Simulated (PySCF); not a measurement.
## Cost of excited-state runs on SMILES C=C/C(C=O)=C/C=C\N, C$_{7}$H$_{9}$NO

Molfile (atoms numbered from 1):
```
C7H9NO
     RDKit          3D

 18 17  0  0  0  0  0  0  0  0999 V2000
    3.2606    0.4152    0.4222 C   0  0  0  0  0  0  0  0  0  0  0  0
    1.9596    0.6212    0.2394 C   0  0  0  0  0  0  0  0  0  0  0  0
    0.9618   -0.2351   -0.4372 C   0  0  0  0  0  0  0  0  0  0  0  0
    1.4306   -1.4333   -1.1787 C   0  0  0  0  0  0  0  0  0  0  0  0
    0.7453   -2.2596   -1.6892 O   0  0  0  0  0  0  0  0  0  0  0  0
   -0.3424    0.1197   -0.3739 C   0  0  0  0  0  0  0  0  0  0  0  0
   -1.5067   -0.5270   -0.9398 C   0  0  0  0  0  0  0  0  0  0  0  0
   -2.7643   -0.0648   -0.7980 C   0  0  0  0  0  0  0  0  0  0  0  0
   -3.2095    1.0559   -0.1561 N   0  0  0  0  0  0  0  0  0  0  0  0
    3.8571    1.1508    0.9493 H   0  0  0  0  0  0  0  0  0  0  0  0
    3.7883   -0.4654    0.0771 H   0  0  0  0  0  0  0  0  0  0  0  0
    1.5484    1.5397    0.6471 H   0  0  0  0  0  0  0  0  0  0  0  0
    2.5226   -1.5292   -1.2566 H   0  0  0  0  0  0  0  0  0  0  0  0
   -0.5367    1.0329    0.1806 H   0  0  0  0  0  0  0  0  0  0  0  0
   -1.3700   -1.4275   -1.5128 H   0  0  0  0  0  0  0  0  0  0  0  0
   -3.5600   -0.6225   -1.2773 H   0  0  0  0  0  0  0  0  0  0  0  0
   -4.1816    1.1044    0.0681 H   0  0  0  0  0  0  0  0  0  0  0  0
   -2.6120    1.5302    0.4889 H   0  0  0  0  0  0  0  0  0  0  0  0
  1  2  2  0
  2  3  1  0
  3  4  1  0
  4  5  2  0
  3  6  2  0
  6  7  1  0
  7  8  2  0
  8  9  1  0
  1 10  1  0
  1 11  1  0
  2 12  1  0
  4 13  1  0
  6 14  1  0
  7 15  1  0
  8 16  1  0
  9 17  1  0
  9 18  1  0
M  END
```

PySCF with density fitting, on 1 thread of an Arm Neoverse N1, shared host. Command: `OMP_NUM_THREADS=1 python excited_run.py task.json out`

(1) How long does this run take, and how much memory?
- excited-state relaxation, HF/def2-SV(P); state T1; UKS; grid level 1

## Answers

(1) 
| run | level | basis functions | wall time | peak memory (GiB) |
| --- | --- | --- | --- | --- |
| excited-state relaxation | HF/def2-SV(P) | 144 | 7.6 min | 0.68 |

Times from a shared host are rough.
